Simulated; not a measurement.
Species: Pb I. Configuration: [Xe] 4f14 5d10 6p4 (not the ground configuration). Method: scalar-relativistic Kohn-Sham, BLYP, spin-polarised, spherical densities, finite nucleus; open shells are filled with parallel spins first (spin-orbit coupling, left out, can overturn this in heavy ions); Fermi nuclear charge, rms radius 5.5012 fm; computed with a radial shooting solver on a logarithmic mesh with Libxc functionals.

Unscreened Slater integrals over Kohn-Sham orbitals (hartree). They are taken over the spin-up orbitals. Empty in this configuration: 6s.

F0(6p,6p): 0.29312
F2(6p,6p): 0.15599
F0(6p,5d): 0.36758
F2(6p,5d): 0.10799
G1(6p,5d): 0.042780
G3(6p,5d): 0.035220
F0(6p,5p): 0.37689
F2(6p,5p): 0.078602
G0(6p,5p): 0.012653
G2(6p,5p): 0.016990
F0(6p,6s): 0.33292
G1(6p,6s): 0.19632
F0(5d,5d): 0.69745
F2(5d,5d): 0.36302
F4(5d,5d): 0.24177
F0(5d,5p): 0.78493
F2(5d,5p): 0.39410
G1(5d,5p): 0.47901
G3(5d,5p): 0.29779
F0(5d,6s): 0.47719
G2(5d,6s): 0.10113
F0(5p,5p): 0.92107
F2(5p,5p): 0.49670
F0(5p,6s): 0.49782
G1(5p,6s): 0.036687
F0(6s,6s): 0.40100

Derived for the open shells (J is the average intra-shell exchange parameter used in DFT+U). 6p: J = F2/5 = 0.03120 hartree.

Time and hardware: the run behind this took 0.39 s of wall time on one thread (processor not recorded).
